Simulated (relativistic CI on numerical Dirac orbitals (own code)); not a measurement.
**Cn98+: sensitivity of the levels to the model**

Base calculation: Dirac-Coulomb-Breit CI, orbitals from a KLI potential per configuration, QED by a radiative potential, unscaled Slater integrals.

Configurations in the expansion (outside the closed core [Ne]): 3s²3p², 3s²3p3d, 3s3p³, 3s²3d², 3p⁴, 3s3p²3d, 3p²3d², 3s3p3d², 3p³3d, 3s²3d4s, 3s²3p4s, 3s²3d4p, 3s²3p4p, 3s3p3d4s, 3s²3p4d, 3p³4s. Levels of other configurations are missing.

Variants: (1) QED terms removed. Shifts of the energy above 3s²3p² ³P0, in eV, for the lowest level and the first level of each name with at least 55 % of one term (blank where a level changes its place among those of its configuration and J or its character, or is not in the variant):

```tsv
Level	Base	Δ(1)
3s²3p² ³P0	0.00	0.00
3s²3p² ³P1	2985.30	+1.20
3s²3p² ¹D2	2998.10	+1.22
3s²3p3d ³F°2	3355.11	+8.47
3s²3p² ³P2	6002.37	+2.66
3s²3p² ¹S0	6037.18	+2.70
3s3p³ ³D°3	6314.11	+20.79
3s3p³ ³P°0	6325.64	+18.38
3s²3p3d ³P°0	6434.00	+12.34
3s3p²3d ⁵D0	6640.25	+27.92
3s²3p3d ³F°4	6913.66	+8.23
3s²3p3d ³D°3	6963.40	+8.33
3s²3p3d ¹P°1	6984.05	
3s3p²3d ³G5	7222.29	+26.80
```

At this charge energies of transitions that change n are usually good to better than 1 %, and those within a shell (Δn = 0) to a few per cent.

Ionisation energy from the two ground configurations alone: base 19333.7 eV; QED terms removed 19341 eV.

LS names give the leading component of a level, which can be under half, so a name can repeat, a term be missing and a line seem to break the LS rules.

Of two timed runs behind this, the shorter needed 0.33 s of wall time and the longer 0.6 s, on one thread (processor not recorded).
